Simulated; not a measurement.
Values are calculated unless marked as measured or tabulated.
Polarisability of neutral rhodium, [Kr] 4d8 5s1, at imaginary frequency. Code: a radial shooting solver on a logarithmic mesh with Libxc functionals. Model: non-relativistic Kohn-Sham, LDA (Slater exchange, Perdew-Wang correlation), spin-unpolarised, spherical densities, point nucleus; relativity is left out, which matters for an element this heavy. Response by self-consistent Sternheimer equations with the Hartree and adiabatic LDA kernel.

| w (hartree) | alpha1(iw) (bohr^3) |
|---|---|
| 0.00266 | 61.41 |
| 0.0143 | 60.89 |
| 0.0360 | 58.16 |
| 0.0697 | 51.12 |
| 0.118 | 40.21 |
| 0.186 | 28.96 |
| 0.280 | 20.02 |
| 0.413 | 13.70 |
| 0.605 | 9.289 |
| 0.892 | 6.126 |
| 1.35 | 3.795 |
| 2.12 | 2.093 |
| 3.59 | 0.9513 |
| 6.94 | 0.3247 |
| 17.5 | 0.07238 |

Static values: alpha1 = 61.43 bohr^3 (9.103 angstrom^3; uncoupled 102.0). C6 = 541.4, triple-dipole C9 = 22290 atomic units. One-pole (London) frequency 4 C6 / (3 alpha1^2) = 0.191 hartree, against 0.155 for minus the highest occupied eigenvalue. The dipole shielding factor is 1.000, as the force sum rule N/Z = 1.000 demands. Recommended static value: 66 bohr^3 (Schwerdtfeger and Nagle, 2023 table).

Beside tabulated values, note that spin-unpolarised runs miss the spin-polarisation part of the exchange energy of open shells.

Time and hardware: the run behind this took 0.47 s (wall time) on one thread (processor not recorded).
